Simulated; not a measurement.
No I, 102 electrons, occupied as [Rn] 5f14 7s2. All-electron calculation, non-relativistic Kohn-Sham, PBE, spin-polarised, spherical densities, point nucleus; relativity is left out, which matters for an element this heavy. Program: a radial shooting solver on a logarithmic mesh with Libxc functionals.

Unscreened Slater integrals over Kohn-Sham orbitals (hartree). They are taken over the spin-up orbitals.

F0(7s,7s): 0.19787
F0(7s,5f): 0.25685
G3(7s,5f): 0.0069643
F0(7s,6p): 0.24862
G1(7s,6p): 0.014165
F0(7s,6s): 0.25101
G0(7s,6s): 0.0078784
F0(5f,5f): 0.93887
F2(5f,5f): 0.46635
F4(5f,5f): 0.30536
F6(5f,5f): 0.22468
F0(5f,6p): 0.63366
F2(5f,6p): 0.24133
G2(5f,6p): 0.12551
G4(5f,6p): 0.096097
F0(5f,6s): 0.69812
G3(5f,6s): 0.14284
F0(6p,6p): 0.53351
F2(6p,6p): 0.29079
F0(6p,6s): 0.56564
G1(6p,6s): 0.38805
F0(6s,6s): 0.60573

Run time: the run behind this needed 0.38 s of wall time on one thread (processor not recorded).
